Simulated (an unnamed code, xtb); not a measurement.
One start relaxed at several levels (xtb for GFN2-xTB, else the unnamed code in def2-TZVP; correlated levels with the program's default frozen cores; the unnamed code runs restricted): C3H4O, drawn as C[C@H]1[C]O1.

```xyz
8

C      0.1117    -0.5938     0.6011
O      0.4213     0.4927    -1.5421
C      0.6031     1.5655    -0.6441
C     -0.3588     0.4778    -0.3732
H     -0.2444    -0.3411     1.6213
H     -0.3190    -1.5726     0.3043
H      1.2202    -0.6808     0.6181
H     -1.4341     0.6521    -0.5855
```
Charge 0, spin multiplicity 1.

MP2 started from a stationary point reached with PBE0-D3(BJ)/def2-TZVP. Bonds are judged by distance (1.2 times the sum of covalent radii, 1.32 for bridging hydrogen, 1.5 where pieces are held stiffly; atoms across a flat four-ring of two O, N, S or halogen bridges, and doubly bridged s-block atoms, are not joined).

```
level        first stationary point  lowering from it (kcal/mol)  final structure  point group   C–C bonds (Å)   C–O bonds (Å)   C–H bonds (Å)  lowest mode (cm⁻¹)  rough cost (core-s, shared machine)
-----------  ----------------------  ---------------------------  ---------------  -----------  --------------  --------------  --------------  ------------------  -----------------------------------
GFN2-xTB                    minimum                          0.0       same bonds           C1  1.477 to 1.502  1.274 to 1.438  1.084 to 1.089                 138                                    -
PBE0-D3(BJ)                 minimum                          0.0       same bonds           C1  1.490 to 1.494  1.283 to 1.466  1.085 to 1.093                 155                                  100
MP2                         minimum                          0.0       same bonds           C1             ___             ___             ___                 ___       300 (from a pre-relaxed start)
```

### Question
Estimate the withheld MP2 entries.

### Answer

- MP2, C–C bonds (Å): 1.493 to 1.501
- MP2, C–O bonds (Å): 1.292 to 1.492
- MP2, C–H bonds (Å): 1.083 to 1.092
- MP2, lowest mode (cm⁻¹): 156

GFN2-xTB: Another start of this set ends 53.0 kcal/mol lower at this level (CC=C=O; Cs).
PBE0-D3(BJ): Another start of this set ends 58.7 kcal/mol lower at this level (CC=C=O; Cs).
MP2: Another start of this set ends 59.9 kcal/mol lower at this level (CC=C=O; Cs).
